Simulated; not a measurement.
Two members of one family (GaH3 adduct), computed with an electronic-structure code in the gas phase; def2 core potentials for Te, no spin–orbit coupling. The two geometries come from different levels. Binding counts from free atoms in the multiplicity of their measured ground term, without zero-point energy. A dash marks a value that wasn't run or was left out as unsound. The structures are stationary points that may keep the symmetry of their start. Remarks come from the PBE and PBE0 runs and from stability tests at other levels; not every state was tested. HOMO above LUMO (over both spins in singlets and doublets, within one spin in higher multiplets; at PBE or PBE0), or a gap under 0.15 eV within one spin, warns that the state may not be the lowest or that an electron is smeared out.

First: Ga(TeMe2)H3 (singlet, charge 0, PBE-D4/def2-SVP geometry).

Cartesian coordinates in Å:
```
Ga 0.819 -0.714 1.948
Te 0.729 -0.649 -0.843
C 0.682 1.516 -0.962
C -1.427 -0.866 -0.925
H 0.042 1.886 -0.140
H 0.302 1.827 -1.951
H 1.720 1.871 -0.820
H -1.861 -0.254 -0.113
H -1.795 -0.552 -1.918
H -1.650 -1.935 -0.750
H 2.328 -0.272 2.170
H 0.433 -2.241 2.162
H -0.324 0.382 2.143
```

```
            level  HOMO (eV)  LUMO (eV)  gap (eV)  vertical triplet (eV)  binding per atom (eV)
  PBE-D4/def2-SVP      -6.02      -1.83      4.18                      –                   3.19
 PBE-D4/def2-TZVP      -6.05      -1.99      4.07                   3.94                   3.19
 PBE0-D4/def2-SVP      -7.07      -1.01      6.06                      –                   3.17
PBE0-D4/def2-TZVP      -7.07      -1.16      5.91                   4.06                   3.16
ωB97X-V/def2-TZVP      -9.23       0.82     10.05                      –                   3.17
```

Second: Ga(AsMe3)H3 (singlet, charge 0, r2SCAN-D4/def2-SVP geometry).

```xyz
17

Ga    0.8066    0.5997    2.3829
As    0.0141    0.0092    0.0494
C     0.0727   -1.8732   -0.4404
C    -1.8238    0.4765   -0.3856
C     0.9907    0.8320   -1.4194
H    -0.2872   -2.0257   -1.4697
H    -0.5547   -2.4453    0.2591
H     1.1081   -2.2336   -0.3541
H    -2.4987   -0.0381    0.3136
H    -1.9568    1.5604   -0.2624
H    -2.0717    0.1881   -1.4187
H     0.9258    1.9250   -1.3243
H     2.0486    0.5389   -1.3548
H     0.5789    0.5197   -2.3911
H     2.2928    0.0808    2.2727
H    -0.2148   -0.2724    3.2101
H     0.5694    2.1578    2.3326
```

Question: Estimate the same table for the second.

Answer: 
```json
{"level": "PBE-D4/def2-SVP", "HOMO (eV)": "-6.19", "LUMO (eV)": "0.02", "gap (eV)": "6.21", "vertical triplet (eV)": "–", "binding per atom (eV)": "3.43"}
{"level": "PBE-D4/def2-TZVP", "HOMO (eV)": "-6.27", "LUMO (eV)": "-0.28", "gap (eV)": "5.99", "vertical triplet (eV)": "5.98", "binding per atom (eV)": "3.42"}
{"level": "PBE0-D4/def2-SVP", "HOMO (eV)": "-7.42", "LUMO (eV)": "0.84", "gap (eV)": "8.26", "vertical triplet (eV)": "–", "binding per atom (eV)": "3.41"}
{"level": "PBE0-D4/def2-TZVP", "HOMO (eV)": "-7.48", "LUMO (eV)": "0.47", "gap (eV)": "7.95", "vertical triplet (eV)": "6.21", "binding per atom (eV)": "3.40"}
{"level": "ωB97X-V/def2-TZVP", "HOMO (eV)": "-9.79", "LUMO (eV)": "2.23", "gap (eV)": "12.02", "vertical triplet (eV)": "–", "binding per atom (eV)": "3.42"}
```

Remarks: gap within one spin near zero at PBE or PBE0 (triplet).

Wall time of the runs: PBE-D4/def2-SVP single point (2 runs, 13 to 17 atoms), 2 to 2.7 s each; PBE0-D4/def2-SVP single point (2 runs, 13 to 17 atoms), 3.3 to 4.5 s each; PBE-D4/def2-TZVP single point (4 runs, 13 to 17 atoms), 4 to 29 s each; PBE-D4/def2-SVP relaxation (13 atoms), 13 s; wB97X-V/def2-TZVP single point (2 runs, 13 to 17 atoms), 13 to 19 s each; PBE0-D4/def2-TZVP single point (6 runs, 13 to 17 atoms), 6 to 60 s each; r2SCAN-D4/def2-SVP relaxation (17 atoms), 31 s. They ran on 2 threads of AMD EPYC 7R13. Launch command: `dft run in.yaml --threads 2 --pin off --events-out ev --progress --plain --max-ram 32768MiB --backend cpu`. This isn't a like-for-like benchmark. The hosts were shared, so the times are rough. The program was a development build.
